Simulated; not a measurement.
The gradient vanishes at this geometry of [BFH]+ (point group C∞v).

```xyz
3

B     -0.0129    -0.0005    -0.0003
F      1.2038     0.0430     0.0306
H     -1.1909    -0.0425    -0.0303
```
Charge +1, spin multiplicity 1.

### Question
Is this stationary point a minimum or a saddle point for frozen-core CCSD(T)/def2-TZVP, restricted? Give the evidence from the Hessian.

### Answer
Minimum. Vibrational wavenumbers (cm⁻¹): 741, 741, 1640, 2854. No other multiplicity that converged ends lower.
